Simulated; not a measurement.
Reaction (cleavage of the B–Si bond): `B[Si](F)(F)[SiH3]` + `C=C([SiH3])S` → `BSC(=C)[SiH3]` + `F[SiH](F)[SiH3]`

Calculated with an electronic-structure code (gas phase, PBE0-D4/def2-TZVP geometries, no zero-point term in ΔE). CCSD(T)/CBS adds triple-zeta CCSD(T) − MP2 to the extrapolated MP2 energy (def2 sets, frozen cores). DFT in def2-TZVPP. B3LYP here is the variant with VWN-RPA as its local correlation; programs differ in this. Each species was taken in one conformer, which may not be the lowest.

`B[Si](F)(F)[SiH3]`:

```xyz
10

B    -1.136   -1.625    0.334
Si    0.447   -0.646   -0.421
F     1.824   -1.262    0.115
F     0.512   -0.784   -2.014
Si    0.415    1.652    0.116
H    -2.168   -1.671   -0.267
H    -1.104   -2.080    1.438
H     0.383    1.819    1.594
H     1.628    2.313   -0.432
H    -0.801    2.284   -0.462
```

`C=C([SiH3])S`:

Z-matrix (Å, degrees):
```
Si
C 1 1.875
H 1 1.486 2 110.3
H 1 1.486 2 110.3 3 -119.6
H 1 1.484 2 107.7 3 120.2
S 2 1.752 1 115.0 3 59.6
C 2 1.334 1 120.2 3 -120.5
H 6 1.346 2 97.9 1 179.9
H 7 1.084 2 120.6 1 0.0
H 7 1.087 2 122.6 1 -180.0
```

`BSC(=C)[SiH3]`:

```xyz
12

B    -1.359    1.607   -1.020
S    -0.122    0.560   -1.687
C     0.525   -0.421   -0.366
C     1.491   -1.289   -0.672
Si   -0.092   -0.278    1.397
H    -1.886    2.330   -1.806
H    -1.652    1.596    0.134
H     1.932   -1.923    0.089
H     1.872   -1.398   -1.684
H    -1.536   -0.607    1.491
H     0.133    1.086    1.938
H     0.694   -1.261    2.186
```

`F[SiH](F)[SiH3]`:

```xyz
8

F     1.588   -1.562    0.234
Si    1.069   -0.179   -0.361
F     1.057   -0.328   -1.948
Si   -1.107    0.234    0.402
H     2.078    0.852   -0.024
H    -1.088    0.346    1.884
H    -1.591    1.513   -0.180
H    -2.007   -0.875   -0.007
```

```csv
level,ΔE (kJ/mol),difference from CCSD(T)/CBS
PBE-D4,-136.2,1.7
r2SCAN-D4,-139.0,-1.1
PBE0-D4,-135.7,2.2
B3LYP-D4,-134.9,3.0
ωB97X-V,-132.0,5.9
ωB97M-V,-138.2,-0.3
B2PLYP,-138.0,-0.1
PBE,-134.6,3.3
r2SCAN,-138.6,-0.7
PBE0,-134.3,3.6
B3LYP,-132.3,5.6
HF/def2-TZVPP,-124.6,13.3
MP2/def2-TZVPP,-146.9,-9.0
SCS-MP2/def2-TZVPP,-140.5,-2.6
CCSD/def2-TZVPP,-133.3,4.6
CCSD(T)/def2-TZVPP,-137.7,0.2
HF/def2-QZVPP,-124.8,13.1
MP2/def2-QZVPP,-147.1,-9.2
SCS-MP2/def2-QZVPP,-140.7,-2.8
HF/CBS(def2),-124.8,13.1
MP2/CBS(def2),-147.1,-9.2
CCSD/CBS(def2),-133.5,4.4
CCSD(T)/CBS,-137.9,0
```

Largest T1 diagnostic among the species: 0.014.

In def2-TZVPP, CCSD(T) changes the Hartree–Fock value by −13.1 kJ/mol (the triples alone add −4.4 kJ/mol) and MP2 changes it by −22.3 kJ/mol.

CCSD(T)/CBS has its own doubt, a few kJ/mol and more with outer-core shells, so smaller differences from it don't rank the levels.

Wall-clock times of runs on species here (8 to 12 atoms): PBE-D4/def2-TZVPP single point (4 runs), 2.4 to 3.5 s each; B3LYP-D4/def2-TZVPP single point (4 runs), 4.6 to 7 s each; wB97X-V/def2-TZVPP single point (4 runs), 8 to 11 s each; wB97M-V/def2-TZVPP single point (4 runs), 12 to 17 s each; MP2/def2-QZVPP single point (4 runs), 19 to 37 s each; CCSD(T)/def2-TZVPP single point (4 runs), 85 s to 3.3 min each. They ran on 2 to 4 threads of Arm Neoverse V1 or Arm Neoverse V2 (where recorded). Some hosts were shared, and the program was a development build.
